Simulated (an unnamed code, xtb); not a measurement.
One start relaxed at several levels (xtb for GFN2-xTB, else the unnamed code in def2-TZVP; correlated levels with the program's default frozen cores; the unnamed code runs restricted): [CH7Si2]+ (intended: bonds 2 C–H, 2 C–Si, 5 H–Si), flat 2D drawing taken as the geometry.

```xyz
10

Si    -0.1124     1.5578    -1.4296
C     -0.0108     0.1415    -0.1296
Si     0.0908    -1.2747     1.1704
H      1.0500     1.8771    -2.2539
H     -1.3496     2.3115    -1.5911
H     -1.0466     0.3294     0.1561
H      1.0291    -0.0472    -0.4164
H      0.1676    -2.3461     2.1538
H      1.4773    -1.5263     0.7879
H     -1.2953    -1.0232     1.5527
```
Charge +1, spin multiplicity 1.

MP2 started from a stationary point reached with B3LYP (VWN5)/def2-TZVP. The start has about C2v symmetry, which a relaxation tends to keep; saddle points are then followed down their imaginary modes, and whether a run stops on one can hang on numerical noise. Bonds are judged by distance (1.2 times the sum of covalent radii, 1.32 for bridging hydrogen, 1.5 where pieces are held stiffly; atoms across a flat four-ring of two O, N, S or halogen bridges, and doubly bridged s-block atoms, are not joined).

```json
[
 {"level": "GFN2-xTB", "first stationary point": "minimum", "lowering from it (kcal/mol)": "0.0", "final structure": "same bonds", "point group": "Cs", "C–Si bonds (Å)": "1.844 to 1.997", "Si–Si bonds (Å)": "-", "C–H bonds (Å)": "1.094", "lowest mode (cm⁻¹)": "85", "rough cost (core-s, shared machine)": "-"},
 {"level": "PBE", "first stationary point": "first-order saddle, 159i cm⁻¹", "lowering from it (kcal/mol)": "76.3", "final structure": "formed Si–Si, Si–H (bonds: 2 C–H, 2 C–Si, 6 H–Si, 1 Si–Si)", "point group": "C2v", "C–Si bonds (Å)": "1.870", "Si–Si bonds (Å)": "2.501", "C–H bonds (Å)": "1.096", "lowest mode (cm⁻¹)": "235", "rough cost (core-s, shared machine)": "300"},
 {"level": "B3LYP (VWN5)", "first stationary point": "first-order saddle, 190i cm⁻¹", "lowering from it (kcal/mol)": "73.3", "final structure": "formed Si–Si, Si–H (bonds: 2 C–H, 2 C–Si, 6 H–Si, 1 Si–Si)", "point group": "C2v", "C–Si bonds (Å)": "1.864", "Si–Si bonds (Å)": "2.511", "C–H bonds (Å)": "1.089", "lowest mode (cm⁻¹)": "246", "rough cost (core-s, shared machine)": "300"},
 {"level": "MP2", "first stationary point": "saddle of order 3, 204i, 79i, 64i cm⁻¹", "lowering from it (kcal/mol)": "82.2", "final structure": "formed Si–Si, Si–H (bonds: 2 C–H, 2 C–Si, 6 H–Si, 1 Si–Si)", "point group": "C2v", "C–Si bonds (Å)": "[?]", "Si–Si bonds (Å)": "[?]", "C–H bonds (Å)": "1.089", "lowest mode (cm⁻¹)": "[?]", "rough cost (core-s, shared machine)": "700 (from a pre-relaxed start)"}
]
```

Estimate the withheld MP2 entries.


- MP2, C–Si bonds (Å): 1.860
- MP2, Si–Si bonds (Å): 2.497
- MP2, lowest mode (cm⁻¹): 236

GFN2-xTB: The run left the plane of its flat start without a push: numerical noise or an electronic solution of lower symmetry broke it.
PBE, B3LYP (VWN5), MP2: At the first point the C–SiH3 bond has broken, leaving flat H2SiCH2 and SiH3 pieces, so the lowering includes their rejoining. Which piece holds the charge is not read from the run.
B3LYP (VWN5): The intended structure (bonds 2 C–H, 2 C–Si, 5 H–Si) lies 9.91 kcal/mol higher at this level.
MP2: The intended structure (bonds 2 C–H, 2 C–Si, 5 H–Si) lies 11.2 kcal/mol higher at this level.
